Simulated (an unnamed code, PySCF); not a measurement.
Reaction 5 R1 + R2 → 3 P1 + P2 + 2 P3, each structure at its B3LYP-D3(BJ)/def2-TZVP stationary point, reached from a drawn start (curvature not checked).
R1, H2 (SMILES [H][H]) (charge 0, multiplicity 1):
```csv
atom,x (Å),y (Å),z (Å)
H,0.0000,0.0000,0.3720
H,0.0000,0.0000,-0.3720
```
P1: HCl (SMILES Cl), charge 0, multiplicity 1.
P2, NH3 (SMILES N) (charge 0, multiplicity 1, Z-matrix in Å and degrees):
```
N
H 1 1.0136
H 1 1.0136 2 107.33
H 1 1.0136 2 107.33 3 -115.10
```
P3, SiH4 (SMILES [SiH4]) (charge 0, multiplicity 1):
```xyz
5

Si     0.00000     0.00000     0.00000
H      0.85468     0.85468     0.85468
H     -0.85468    -0.85468     0.85468
H     -0.85468     0.85468    -0.85468
H      0.85468    -0.85468    -0.85468
```
R2: Cl3H4NSi2 (SMILES [SiH3]N[Si](Cl)(Cl)Cl), charge 0, multiplicity 1.

P less R. No zero-point or thermal terms. One arrangement of each flexible species, with no search for the lowest.

Correlated levels freeze the cores. CBS: X⁻³ extrapolation of the correlation energy, Hartree–Fock from the larger set.

Run with the unnamed code (Gaussian orbitals); PySCF for the D3/D4 terms. All values are computed, each at the level named.

The comparison value is 74.18 kcal/mol (MP2/CBS(cc-pV(T+d)Z, cc-pV(Q+d)Z) + ΔCCSD(T)/cc-pV(T+d)Z). It is a level with limits of its own, not the exact answer.

Problem. Order these levels by how close they come to the comparison value for the reaction energy, closest first: r2SCAN-D4/def2-TZVPP, B97M-V/def2-TZVPP, CAM-B3LYP-D3(BJ)/def2-TZVPP, r2SCAN/def2-TZVPP, PBE0-D3(BJ)/def2-TZVPP. Give each level's value less the comparison value.

Solution. r2SCAN/def2-TZVPP (1.74 kcal/mol), B97M-V/def2-TZVPP (-2.24 kcal/mol), r2SCAN-D4/def2-TZVPP (3.47 kcal/mol), PBE0-D3(BJ)/def2-TZVPP (-3.78 kcal/mol), CAM-B3LYP-D3(BJ)/def2-TZVPP (-5.54 kcal/mol)

The unnamed code is an electronic-structure program.
